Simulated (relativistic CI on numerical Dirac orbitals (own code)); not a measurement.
## U II: what numerical and physical settings do to a radial Dirac CI calculation

Reference input:

```
atom U  Z=92  charge=1  electrons=91
nucleus A=238  rms_radius_fm=5.8571
hamiltonian dirac-coulomb  breit=on  qed=on  c_scale=1
orbitals kli  potential=per-configuration
slater_scale 1
correlation none
mixing on
grid step=0.0125 r_max=161.8
scf mixing=0.4 start=green max_iterations=150 tolerance=2e-08 node_fill=0.05
configurations
  [Rn] 5f3 7s2
  [Rn] 5f2 6d 7s2
  [Rn] 5f 6d2 7s2
  [Rn] 5f2 7s2 7p
  [Rn] 5f 7s2 7d2
end
```

Computed lowest total energy -27988.09844 Ha, first excitation 4144.1 cm⁻¹, 74 SCF steps. Runs with settings changed; * marks those that are bad on purpose (the QED terms keep the true α when c is scaled):

```csv
Changed,Outcome,Lowest level,ΔE (Ha),First excitation (cm⁻¹),SCF steps,Message
speed of light × 1.25,converged,5f³ ⁴I°9/2,986,2785.8,64,
start potential bare,converged,5f³ ⁴I°9/2,4.89e-09,4144.1,136,
iteration limit 30,converged,5f³ ⁴I°9/2,0,4144.1,74,
Slater scale 1.2,converged,5f³ ⁴I°9/2,-0.0168,4082.0,74,
grid step 0.08 *,converged,5f³ ⁴I°9/2,0.0121,4143.3,69,
SCF mixing 1.3 *,converged,5f³ ⁴I°9/2,-4.73e-10,4144.1,72,
```

With so few configurations and no correlation, terms lie too far apart (by 10 to 50 % near neutrality), their order can be wrong, and levels of other configurations are missing.
